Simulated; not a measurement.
Reactions of C3H7ClSi, SMILES `CC1[SiH2]C1Cl`.

Computed with an electronic-structure code on PBE0-D4/def2-TZVP structures; ΔE is electronic, products minus reactants. CCSD(T)/CBS adds triple-zeta CCSD(T) − MP2 to the extrapolated MP2 energy (def2 sets, frozen cores). This one scheme is used for every species. Triplets are unrestricted, without spin–orbit coupling. One conformer a species, not always the lowest.

(1) Order these by ΔE at CCSD(T)/CBS, lowest first. (Best estimate.)
A. `C[C@H]1[SiH2][C@@H]1Cl` + `CNB(F)F` → `CN(C)B(F)F` + `ClC1C[SiH2]1`
B. `C[C@H]1[SiH2][C@@H]1Cl` → `[SiH3]C/C=C/Cl`
C. `C[C@H]1[SiH2][C@@H]1Cl` → `[SiH3][C@H]1C[C@@H]1Cl`
D. `C[C@H]1[SiH2][C@@H]1Cl` → `CC(C)[Si]Cl`
E. `C[C@H]1[SiH2][C@@H]1Cl` + H₂ → `CC1C[SiH2]1` + HCl
F. `C[C@H]1[SiH2][C@@H]1Cl` → `ClC1C[SiH2]1` + `[CH2]` (triplet)
G. `C[C@H]1[SiH2][C@@H]1Cl` + `C#N` → `C[C@H]1[SiH2][C@@H]1C#N` + HCl
H. `C[C@H]1[SiH2][C@@H]1Cl` → `C[Si]1(Cl)CC1`

Largest T1 diagnostic: 0.014, for `C#N`.

Answers

(1) H (-49.9 kcal/mol), D (-35.0 kcal/mol), E (-20.5 kcal/mol), G (-17.0 kcal/mol), B (-11.7 kcal/mol), C (-4.9 kcal/mol), A (+6.2 kcal/mol), F (+104.6 kcal/mol).

Wall times of runs on species here (2 to 13 atoms): PBE0-D4/def2-TZVP relaxation (14 runs), 0.15 to 81 s each; PBE0-D4/def2-TZVP vibrational analysis (11 runs), 0.15 s to 11 min each. They ran on 2 to 4 threads of various AMD EPYC, Arm Neoverse and Intel Xeon processors (where recorded). Some hosts were shared, so the times are rough. The program was a development build.
